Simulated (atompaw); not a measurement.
## An all-electron radial function and its pseudo partner (berkelium)

Columns: radius, all-electron u(r) and pseudo u(r) of the 7s shell (level -6.50 eV) of berkelium in the configuration [Xe] 4f14 5d10 5f9 6s2 6p6 6d0 7s1.5 7p0; PBE, scalar-relativistic, PAW (atompaw) scheme, atompaw 4.2.0.5.

```json
{"r (bohr)": "0.108", "all-electron": "0.0854", "pseudo": "-0.0736"}
{"r (bohr)": "0.215", "all-electron": "-0.1199", "pseudo": "-0.1431"}
{"r (bohr)": "0.323", "all-electron": "-0.0040", "pseudo": "-0.2067"}
{"r (bohr)": "0.431", "all-electron": "0.1551", "pseudo": "-0.2608"}
{"r (bohr)": "0.538", "all-electron": "0.1577", "pseudo": "-0.3025"}
{"r (bohr)": "0.646", "all-electron": "0.0482", "pseudo": "-0.3307"}
{"r (bohr)": "0.754", "all-electron": "-0.0882", "pseudo": "-0.3437"}
{"r (bohr)": "0.862", "all-electron": "-0.1974", "pseudo": "-0.3409"}
{"r (bohr)": "0.969", "all-electron": "-0.2593", "pseudo": "-0.3227"}
{"r (bohr)": "1.077", "all-electron": "-0.2752", "pseudo": "-0.2896"}
{"r (bohr)": "1.185", "all-electron": "-0.2530", "pseudo": "-0.2431"}
{"r (bohr)": "1.292", "all-electron": "-0.2038", "pseudo": "-0.1860"}
{"r (bohr)": "1.400", "all-electron": "-0.1367", "pseudo": "-0.1197"}
{"r (bohr)": "1.508", "all-electron": "-0.0600", "pseudo": "-0.0474"}
{"r (bohr)": "1.615", "all-electron": "0.0196", "pseudo": "0.0273"}
{"r (bohr)": "1.723", "all-electron": "0.0990", "pseudo": "0.1029"}
{"r (bohr)": "1.831", "all-electron": "0.1747", "pseudo": "0.1763"}
{"r (bohr)": "1.938", "all-electron": "0.2442", "pseudo": "0.2447"}
{"r (bohr)": "2.046", "all-electron": "0.3077", "pseudo": "0.3078"}
{"r (bohr)": "2.154", "all-electron": "0.3641", "pseudo": "0.3641"}
{"r (bohr)": "2.262", "all-electron": "0.4132", "pseudo": "0.4132"}
{"r (bohr)": "2.369", "all-electron": "0.4548", "pseudo": "0.4548"}
{"r (bohr)": "2.477", "all-electron": "0.4902", "pseudo": "0.4902"}
{"r (bohr)": "2.585", "all-electron": "0.5192", "pseudo": "0.5192"}
{"r (bohr)": "2.692", "all-electron": "0.5423", "pseudo": "0.5423"}
{"r (bohr)": "2.800", "all-electron": "0.5603", "pseudo": "0.5603"}
```

How many radial nodes do the two functions have?

The all-electron 7s function has n − l − 1 = 6 (the table is too coarse to show those close to the nucleus); the pseudo-wave has 1, since 1 lower shell of the same l stays in the valence.

At about which radius was the pseudo-wave matched?

2.25 bohr. The columns agree to 0.0005 from 2.05 bohr on; several derivatives are matched, so the curves merge somewhat inside the radius.

Is the pseudo-wave norm-conserving?

No, it belongs to a PAW set: the norm inside the radius is not constrained, and the difference is carried by the augmentation charge.

Cost: the atompaw run behind this took 10 s on one thread (processor not recorded).
